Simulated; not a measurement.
Task: Species: Pa. Configuration: [Rn] 5f2 6d1 7s2 (the NIST ground configuration). Calculated with a radial shooting solver on a logarithmic mesh with Libxc functionals: scalar-relativistic Kohn-Sham, PBEsol, spin-polarised, spherical densities, point nucleus; open shells are filled with parallel spins first (spin-orbit coupling, left out, can overturn this in heavy ions); hard spherical wall at 10 bohr. Some entries of the table are withheld. Estimate them.

orbital  occ.  eigenvalue (eV)  <r> (bohr)
1s down     1        -113017.8     0.01386
1s up       1        -113017.8     0.01386
2s up       1        -21042.79     0.05823
2s down     1        -21042.78     0.05823
2p up       3        -17537.74     0.05413
2p down     3        -17537.72     0.05413
3s up       1        -5291.860      0.1502
3s down     1        -5291.709      0.1502
3p up       3        -4316.690      0.1543
3p down     3        -4316.534      0.1543
3d up       5        -3458.845      0.1403
3d down     5        -3458.719      0.1403
4s up       1        -1337.649      0.3259
4s down     1        -1337.536      0.3259
4p up       3        -1019.112      0.3507
4p down     3        -1019.015      0.3507
4d up       5        -694.5454      0.3643
4d down     5        -694.4388      0.3643
4f up       7        -348.6687      0.3623
4f down     7        -348.5104      0.3622
5s up       1        -294.5780      0.6820
5s down     1        -294.0367      0.6814
5p up       3        -196.8858      0.7685
5p down     3        -196.1630      0.7676
5d up       5         -93.2258      0.9076
5d down     5         -92.2839      0.9060
6s up       1         -46.0386       1.508
6s down     1         -44.8020       1.509
6p up       3         -22.7079       1.863
6p down     3         -21.5327       1.868
7s up       1          -4.3006       4.004
7s down     1          -3.7036       4.121
5f up       2          -2.6529         (1)
6d up       1          -2.5680       3.211
6d down     0          -1.7484       3.366
5f down     0          -1.4944         (2)
7p up       0          -0.8786         (3)
7p down     0          -0.5343         (4)
7d up       0           3.1235         (5)
7d down     0           3.4252         (6)
6f up       0           4.0577       6.187
6f down     0           4.2614       6.241

Result: 
(1) 5f up <r> (bohr): 1.606
(2) 5f down <r> (bohr): 1.634
(3) 7p up <r> (bohr): 5.118
(4) 7p down <r> (bohr): 5.230
(5) 7d up <r> (bohr): 6.018
(6) 7d down <r> (bohr): 5.974

Cost: the run behind this took 0.44 s of wall time on one thread (processor not recorded).
